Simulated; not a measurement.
The gradient vanishes at this geometry of [Ga(Me)Cl]+ (point group Cs).

```xyz
6

Ga    -0.9071    -1.1946     0.6149
C     -0.0167     0.6031    -0.4859
H     -0.7704     1.2424    -0.0184
H     -0.2387     0.1128    -1.4374
H      1.0207     0.8497    -0.2930
Cl     0.9122    -1.6133     1.6198
```
Charge +1, spin multiplicity 3.

Q: Is this stationary point a minimum or a saddle point for r2SCAN/def2-TZVP, unrestricted? Give the evidence from the Hessian.

A: Minimum. Harmonic wavenumbers (cm⁻¹): 69, 130, 232, 370, 397, 492 (the lowest ones). At this level the state lies 67.2 kcal/mol above the end found at multiplicity 1. At this point <S²> = 2.01.
